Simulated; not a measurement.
Reactions of `N[SiH](F)[O][SbH2]`.

Calculated with an electronic-structure code (gas phase, PBE0-D4/def2-TZVP geometries, no zero-point term in ΔE). CCSD(T)/CBS is the MP2 limit (def2-TZVPP, def2-QZVPP) plus CCSD(T) − MP2 in def2-TZVPP, frozen cores. This one scheme is used for every species. DFT in def2-TZVPP. def2 core potentials past Kr. For Sb, Sn outer-core shells are correlated without core-valence functions, which leaves a few kJ/mol of doubt a bond. One conformer a species, not always the lowest.

```csv
reaction,CCSD(T)/CBS(def2) (kcal/mol)
`N[SiH](F)[O][SbH2]` + `C=N` → `C=[N][SbH2]` + `N[SiH](O)F`,?
`N[SiH](F)[O][SbH2]` + `CC(N)[SiH2]N` → `C[CH](N)[SbH2]` + `N[SiH2]O[SiH](N)F`,-23.9
`N[SiH](F)[O][SbH2]` + H₂O → `[OH][SbH2]` + `N[SiH](O)F`,?
`N[SiH](F)[O][SbH2]` + CH₃OH → `CO[SiH](N)F` + `[OH][SbH2]`,?
`N[SiH](F)[O][SbH2]` + `[OH][SnH3]` → `N[SiH](F)[O][SnH3]` + `[OH][SbH2]`,-2.0
`N[SiH](F)[O][SbH2]` → `N[Si]F` + `[OH][SbH2]`,64.5
`N[SiH](F)[O][SbH2]` + `OCF` → `N[SiH](F)OCF` + `[OH][SbH2]`,6.0
`N[SiH](F)[O][SbH2]` + `N[SiH](O)O` → `N[Si@H](F)O[Si@@H](N)O` + `[OH][SbH2]`,-0.8
`N[SiH](F)[O][SbH2]` + HCl → `[Cl][SbH2]` + `N[SiH](O)F`,-11.4
`N[SiH](F)[O][SbH2]` + `N[SiH2]S` → `[SH][SbH2]` + `N[SiH2]O[SiH](N)F`,-23.2
```

(1) Fill in the missing values. (Estimate.)

Largest T1 diagnostic: 0.015, for `C=[N][SbH2]`.

## Answers

(1) Computed: `N[SiH](F)[O][SbH2]` + `C=N` → `C=[N][SbH2]` + `N[SiH](O)F`: +7.5 kcal/mol; `N[SiH](F)[O][SbH2]` + H₂O → `[OH][SbH2]` + `N[SiH](O)F`: +5.1 kcal/mol; `N[SiH](F)[O][SbH2]` + CH₃OH → `CO[SiH](N)F` + `[OH][SbH2]`: +4.5 kcal/mol.

Wall-clock times of runs on species here (2 to 15 atoms): PBE0-D4/def2-TZVPP single point (22 runs), 0.2 to 9 s each on 2 to 4 threads, plus one NVIDIA H100 GPU for 2 of the runs; PBE0-D4/def2-TZVP vibrational analysis (16 runs), 0.8 s to 3.2 min each on 2 to 4 threads. They ran on various AMD EPYC and Arm Neoverse processors (where recorded). Some hosts and some GPUs were shared with other jobs. The program was a development build.
